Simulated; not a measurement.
Results at the PBE0-D4/def2-TZVP geometry: HOMO–LUMO gap (B3LYP/def2-TZVPP) 3.74 eV; size of the dipole moment (PBE/def2-TZVPP) 2.61 D; size of the dipole moment (ωB97M-V/def2-TZVPP) 2.94 D.

Each molecule was computed in one conformer, which needn't be the lowest.

Which molecule gave them?
A. `O=C[S][GaH2]`
B. `F[C]1=[CH][GeH]1[F]`
C. `FC(I)[SiH2]Cl`
D. `O=[C](S)[GaH2]`

D. The others give `O=C[S][GaH2]`: 5.36, 3.13, 3.50; `F[C]1=[CH][GeH]1[F]`: 7.34, 1.92, 2.09; `FC(I)[SiH2]Cl`: 5.73, 0.82, 0.85.

B3LYP here is the variant with VWN-RPA as its local correlation; programs differ in this.

Wall-clock times of runs on species here: PBE0-D4/def2-TZVP vibrational analysis (3 runs), 40 s to 2.5 min each. They ran on 2 to 4 threads of Arm Neoverse V1 (where recorded). Some shared hosts; development build.
